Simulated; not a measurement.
The same path of CH4AlNO (8 atoms, charge 0, multiplicity 1) was run twice with different band settings. The coordinate that changes most is the dihedral H5–N1–Al2–O4.

These are results of RKS B3LYP-D4/def2-SVP, not measurements.

Relaxed end points:

```xyz
8
Properties=species:S:1:pos:R:3
N -0.977 1.648 -0.395
Al -0.100 0.159 -0.075
C 0.900 -1.330 0.535
O 0.316 -1.327 -0.838
H -1.454 1.865 -1.266
H -1.080 2.415 0.263
H 0.486 -2.121 1.181
H 2.001 -1.367 0.538
```

```xyz
8
Properties=species:S:1:pos:R:3
N -0.976 1.648 -0.398
Al -0.100 0.160 -0.072
C 0.900 -1.329 0.537
O 0.312 -1.328 -0.833
H -1.076 2.419 0.255
H -1.456 1.859 -1.268
H 0.488 -2.119 1.186
H 2.001 -1.367 0.537
```

Common settings: movable images 5; spring 5.0 eV/Å²; start path IDPP; force threshold 0.03 eV/Å; iteration limit 60; end points relaxed.

| run | climbing image | optimiser |
| --- | --- | --- |
| 1 | yes | quadratic models (default) |
| 2 | from the first iteration | lbfgs |

Problem. What does each run give, and how far can it be trusted?

Solution. Run 1: converged after 6 iterations, highest image 0.218 eV above the first end. A vibrational analysis at the climbing image gives one clearly imaginary mode, 310i cm⁻¹: a first-order saddle point.
Run 2: converged after 46 iterations, highest image 0.220 eV above the first end. Another band between the same ends (5 images) ends at a top of the same energy, where a vibrational analysis finds 1 clearly imaginary mode.

Wall-clock times: B3LYP-D4/def2-SVP relaxation (2 runs, 8 atoms), 24 to 25 s each; B3LYP-D4/def2-SVP vibrational analysis, 71 s; B3LYP-D4/def2-SVP path search (2 runs, 8 atoms), 67 s to 6.5 min each. They ran on one thread of Intel Xeon Platinum 8488C (Sapphire Rapids). This isn't a like-for-like benchmark. The hosts were shared with other jobs. The program was a development build.
